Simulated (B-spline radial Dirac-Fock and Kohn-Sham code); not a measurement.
## EELS cross sections of the No M2 edge

System: the No atom, configuration [Rn] 5f14 7s2. These are calculated numbers from a radial atomic solver; the model is the first Born approximation with generalised oscillator strengths from a Dirac-Hartree-Slater potential (longitudinal and transverse terms; continuum final states only, so no white lines or fine structure). The edge is taken at 7241.5 eV (orbital energy of the model).

Input of the calculation (task.json; shells as n, l, electrons):

```json
{"items": [{
  "Z": 102,
  "q": 0,
  "cfg": [[1, 0, 2], [2, 0, 2], [2, 1, 6], [3, 0, 2], [3, 1, 6], [3, 2, 10], [4, 0, 2], [4, 1, 6], [4, 2, 10], [4, 3, 14], [5, 0, 2], [5, 1, 6], [5, 2, 10], [5, 3, 14], [6, 0, 2], [6, 1, 6], [7, 0, 2]],
  "A": 259,
  "rrms": 5.8989,
  "do": "eels",
  "beams": [[60, 20], [80, 10], [80, 50], [80, 100], [100, 5], [100, 10], [120, 5], [200, 5], [200, 20], [300, 5], [300, 10], [300, 20], [300, 50], [300, 100]]
}]}
```

Launch: `python xray2_run.py task.json out`

Generalised oscillator strength df/dE of the whole subshell in 10⁻³ per eV, against momentum transfer:

| q (1/a₀) | 1 eV above | 10 eV above | 40 eV above | 150 eV above |
| --- | --- | --- | --- | --- |
| 0.0400 | 0.170 | 0.114 | 0.107 | 0.105 |
| 0.0695 | 0.170 | 0.114 | 0.107 | 0.105 |
| 0.121 | 0.170 | 0.114 | 0.107 | 0.105 |
| 0.210 | 0.169 | 0.114 | 0.107 | 0.105 |
| 0.365 | 0.169 | 0.114 | 0.107 | 0.105 |
| 0.634 | 0.169 | 0.114 | 0.107 | 0.105 |
| 1.10 | 0.168 | 0.114 | 0.108 | 0.106 |
| 1.91 | 0.165 | 0.113 | 0.109 | 0.107 |
| 3.33 | 0.155 | 0.111 | 0.114 | 0.112 |
| 5.78 | 0.130 | 0.105 | 0.125 | 0.125 |
| 10.0 | 0.0825 | 0.0935 | 0.145 | 0.151 |
| 17.5 | 0.0527 | 0.0771 | 0.135 | 0.146 |
| 30.3 | 0.0251 | 0.0286 | 0.0417 | 0.0448 |

As q goes to zero the values tend to the optical oscillator strength. At 150 eV above the edge the largest value on this grid is at q = 10.0 per a₀; a free electron at rest would take up the loss of 7392 eV at q = 23.3 per a₀, where the Bethe ridge forms once the loss is well above the edge energy.
